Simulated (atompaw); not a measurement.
**Mo PAW (atompaw): all-electron and pseudo phase curves**

- Element: molybdenum
- Generator: atompaw 4.2.0.5
- Type: PAW
- Functional: PBEsol
- Relativity: scalar-relativistic
- Frozen core: [Ar] 3d10
- Valence charge: 14
- Reference configuration: 4s2 4p6 4d6 5s0 5p0
- Partial waves: 4s (bound): rc 1.60 bohr; 5s (bound, empty): rc 2.10 bohr; 4p (bound): rc 2.10 bohr; 5p (bound, empty): rc 2.05 bohr; 4d (bound): rc 2.00 bohr; 4d channel at 2.2 Ry: rc 2.10 bohr
- Local potential: troulliermartins scheme with l = 3 at 0 Ry, radius 1.60 bohr
- Core correction: smooth core density matched at 1.75 bohr
- Augmentation charge: gaussian compensation charge, radius 2.00 bohr; PAW radius 2.10 bohr; waves and projectors: custom polynom vanderbiltortho

The phase is arctan(r·u′/u) with u = r·R(r), unwrapped; energies in Ry, scanned from -7 to 5 Ry. A pole is an energy at which the radial function vanishes at the test radius. The pseudo phase is shifted by a multiple of π to meet the all-electron one at the reference energy, and phase errors are pseudo minus all-electron; the curves can meet again beyond the range given. Levels narrower than the energy grid can be missing from the lists of poles.

| channel | radius (bohr) | reference energy (Ry) | poles, all-electron | poles, pseudo | unbroken range about the reference energy with phases within 0.05 rad | phase error 1 Ry above the reference energy (rad) |
| --- | --- | --- | --- | --- | --- | --- |
| s | 2.11 | -0.25 | -4.32 | -4.32, 3.63 | below 1.4 | -0.009 |
| p | 2.11 | -0.05 | -2.21 | -2.21 | the whole range | -0.000 |
| d | 2.11 | -0.17 | 1.16 | 1.16 | below 4.6 | -0.000 |

Phases in the s channel:

| E (Ry) | all-electron | pseudo |
| --- | --- | --- |
| -7.00 | 1.348 | 1.347 |
| -6.52 | 1.329 | 1.328 |
| -6.04 | 1.300 | 1.299 |
| -5.56 | 1.244 | 1.243 |
| -5.08 | 1.048 | 1.046 |
| -4.60 | -1.242 | -1.243 |
| -4.12 | -1.646 | -1.647 |
| -3.64 | -1.727 | -1.727 |
| -3.16 | -1.771 | -1.771 |
| -2.68 | -1.806 | -1.807 |
| -2.20 | -1.842 | -1.843 |
| -1.72 | -1.882 | -1.883 |
| -1.24 | -1.932 | -1.932 |
| -0.76 | -1.999 | -1.999 |
| -0.28 | -2.096 | -2.096 |
| 0.20 | -2.254 | -2.255 |
| 0.68 | -2.534 | -2.541 |
| 1.16 | -3.034 | -3.067 |
| 1.64 | -3.646 | -3.712 |
| 2.12 | -4.060 | -4.136 |
| 2.60 | -4.286 | -4.371 |
| 3.08 | -4.417 | -4.526 |
| 3.56 | -4.500 | -4.681 |
| 4.04 | -4.559 | -5.201 |
| 4.52 | -4.602 | -7.409 |
| 5.00 | -4.636 | -7.633 |

Time and hardware: the atompaw run behind this took 4.4 s on one thread (processor not recorded).
